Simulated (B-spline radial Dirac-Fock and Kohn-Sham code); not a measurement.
## Form factor and incoherent scattering function of Fm¹¹⁺

System: fermium as Fm¹¹⁺, [Xe] 4f14 5d10 5f7 6s2 6p2.

Model: Dirac-Fock orbitals of the configuration average with a finite nucleus. Program: a radial atomic solver. f₀ is the Fourier transform of the spherical electron density, S the Waller-Hartree incoherent function, and s = sin θ/λ.

```
s (Å⁻¹)      f₀       S
      0  89.000   0.000
   0.05  88.516   0.469
    0.1  87.103   1.789
   0.15  84.873   3.736
    0.2  81.990   6.031
   0.25  78.647   8.429
    0.3  75.037  10.769
   0.35  71.332  12.982
    0.4  67.672  15.061
   0.45  64.157  17.032
    0.5  60.847  18.927
    0.6  54.944  22.569
    0.7  49.980  26.049
    0.8  45.812  29.339
    0.9  42.274  32.427
      1  39.219  35.327
    1.1  36.530  38.047
    1.2  34.116  40.575
    1.4  29.873  44.983
    1.6  26.202  48.576
    1.8  23.033  51.590
      2  20.378  54.254
    2.5  15.881  60.064
      3  13.453  64.962
    3.5  11.778  68.882
      4  10.248  71.877
      5   7.573  76.039
      6   5.882  78.888
```

f₀ starts at the number of electrons, 89, and has fallen to half at s ≈ 0.84 Å⁻¹. The sum of ⟨r²⟩ over the electrons is 26.46 bohr².

Values without a named source are computed, but for edge energies of neutral atoms, which are taken from tables.
